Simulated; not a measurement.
Values are calculated unless marked as measured or tabulated.
Ionisation of the seaborgium ion Sg+, [Rn] 5f14 6d3 7s2, to [Rn] 5f14 6d3 7s1 as the strength of local exchange is varied. Code: a radial shooting solver on a logarithmic mesh with Libxc functionals. Model: scalar-relativistic Kohn-Sham, Slater X-alpha exchange (alpha = 2/3 is LDA exchange), no correlation, spin-polarised, spherical densities, finite nucleus; open shells are filled with parallel spins first (spin-orbit coupling, left out, can overturn this in heavy ions); Fermi nuclear charge, rms radius 5.97 fm (estimated from 0.836 A^(1/3) + 0.57 fm).

| alpha | E(Sg+) (hartree) | exchange (hartree) | IE (eV) | -e of the level emptied (eV) | <r> of it (bohr) |
|---|---|---|---|---|---|
| 0.594 | -40359.2651 | -518.9836 | 14.955 | 11.742 (7s) | 2.904 |
| 0.609 | -40372.5191 | -532.2722 | 15.047 | 11.841 (7s) | 2.898 |
| 0.667 | -40423.8108 | -583.7389 | 15.411 | 12.230 (7s) | 2.872 |
| 0.83 | -40568.3230 | -729.0964 | 16.472 | 13.377 (7s) | 2.803 |
| 0.9 | -40630.5486 | -791.8446 | 16.945 | 13.892 (7s) | 2.773 |
| 1.008 | -40726.7482 | -889.0385 | 17.697 | 14.714 (7s) | 2.729 |

NIST Atomic Spectra Database: 17.1 +/- 0.5 eV (semi-empirical). The Delta-SCF value meets it near alpha = 0.92. Open shells are spherical and high-spin; term and fine-structure splittings are not resolved. Spin-orbit splitting is averaged out at the scalar-relativistic level.

Timing: 12 timed runs behind this took 0.44 to 0.47 s of wall time each (median 0.46 s), on one thread (processor not recorded).
